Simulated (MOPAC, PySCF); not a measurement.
C3H7Al, SMILES `[AlH2][CH]1CC1`, neutral singlet in the gas phase. 

Cartesian coordinates (Å):
SMILES: [CH]1([AlH2])CC1
```xyz
11

Al     1.8309    -0.4471     0.0931
C      0.1089     0.0639    -0.6071
C     -0.8328     0.9331     0.2307
C     -1.1723    -0.4962     0.0157
H      1.9353    -0.7116     1.6524
H      3.1050    -0.6010    -0.8340
H      0.0188     0.2460    -1.6734
H     -1.4114     1.6817    -0.2944
H     -0.5118     1.2393     1.2188
H     -1.0852    -1.1744     0.8557
H     -1.9855    -0.7338    -0.6576
```
Charge 0, spin multiplicity 1.

All levels are single points at this geometry (B3LYP-D3(BJ)/def2-TZVP); Pople sets use spherical d functions. Orbital energies aren't observables, and empty levels follow the basis.

```
level                            HOMO (eV)  LUMO (eV)  gap (eV)  dipole (D)  vertical IE, Delta-SCF (eV)
-------------------------------  ---------  ---------  --------  ----------  ---------------------------
B3LYP-D3(BJ)/def2-TZVP in PySCF      -7.42      -1.46      5.96        0.93                         9.66
M06-2X/def2-TZVP in PySCF            -8.76      -0.71      8.05        0.87                         9.86
B3LYP/3-21G in PySCF                 -7.30      -1.40      5.91        1.00                            –
B3LYP/6-311+G** in PySCF             -7.44      -1.51      5.93        0.91                            –
B3LYP/6-31G* in PySCF                -7.21      -1.35      5.86        1.01                         9.53
B3LYP/LANL2DZ in PySCF               -7.33      -1.39      5.93        1.01                            –
BP86/6-31G* in PySCF                 -6.29      -1.93      4.36        1.13                            –
M06-2X/6-31G* in PySCF               -8.61      -0.65      7.96        0.92                            –
SVWN5/6-31G* in PySCF                -6.28      -2.10      4.18        1.15                            –
HF/6-31G* in PySCF                  -10.43       1.48     11.90        0.82                         9.09
HF/STO-3G in PySCF                   -8.55       8.61     17.16        0.48                            –
PM3 in MOPAC                        -10.57      -2.07      8.50        0.40                            –
PM7 in MOPAC                        -10.88      -0.82     10.06        2.07                            –
```
